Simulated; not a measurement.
Species: U63+. Configuration: [Ar] 3d10 4s1.

Calculated with a radial shooting solver on a logarithmic mesh with Libxc functionals: scalar-relativistic Kohn-Sham, PBE, spin-polarised, spherical densities, finite nucleus; open shells are filled with parallel spins first (spin-orbit coupling, left out, can overturn this in heavy ions); Fermi nuclear charge, rms radius 5.8571 fm.

Energy parts (hartree):
| part | energy |
|---|---|
| total | -24488.5094 |
| kinetic | 29282.6485 |
| electron-nucleus | -57191.2301 |
| Hartree | 3738.5036 |
| exchange-correlation | -318.4313 |

Orbitals (lengths in bohr, moments of r in powers of bohr; r(max) is where P^2 peaks; r(90%) holds 90 % of the orbital's charge):
\begin{tabular}{lrrrrrr}
orbital & occ. & eigenvalue (hartree) & <r^4> & r(90%) & <r^2> & r(max) \\ \hline
1s up & 1 & -4406.558 & 1.959e-07 & 0.0253 & 0.0002619 & 0.008130 \\
1s down & 1 & -4406.489 & 1.959e-07 & 0.0253 & 0.0002619 & 0.008131 \\
2s up & 1 & -940.1389 & 0.00002654 & 0.0893 & 0.003894 & 0.04826 \\
2s down & 1 & -940.0954 & 0.00002654 & 0.0893 & 0.003894 & 0.04826 \\
2p up & 3 & -806.1316 & 0.00002401 & 0.0870 & 0.003472 & 0.04119 \\
2p down & 3 & -806.0898 & 0.00002401 & 0.0870 & 0.003472 & 0.04119 \\
3s up & 1 & -336.8846 & 0.0008636 & 0.212 & 0.02407 & 0.1353 \\
3s down & 1 & -336.8066 & 0.0008626 & 0.212 & 0.02406 & 0.1353 \\
3p up & 3 & -299.1629 & 0.0009945 & 0.221 & 0.02542 & 0.1375 \\
3p down & 3 & -299.0791 & 0.0009928 & 0.221 & 0.02540 & 0.1375 \\
3d up & 5 & -267.9790 & 0.0007326 & 0.206 & 0.02080 & 0.1117 \\
3d down & 5 & -267.9071 & 0.0007311 & 0.206 & 0.02079 & 0.1117 \\
4s up & 1 & -168.4957 & 0.01145 & 0.402 & 0.09103 & 0.2828 \\
4s down & 0 & -168.1591 & 0.01141 & 0.401 & 0.09090 & 0.2828 \\
\end{tabular}

The highest occupied level is 4s up at -4585.0 eV. For comparison, the ionisation energy in NIST's Atomic Spectra Database is 4598 eV (semi-empirical). In exact Kohn-Sham theory the highest level is minus the ionisation energy; the functional's error, spin-orbit coupling or QED terms that a run lacks, the filling of open shells and the uncertainty of a tabulated value can all part the two. Spin moment in Bohr magnetons: 1.

Timing: the calculation behind this took 0.16 s of wall time on one thread (processor not recorded).
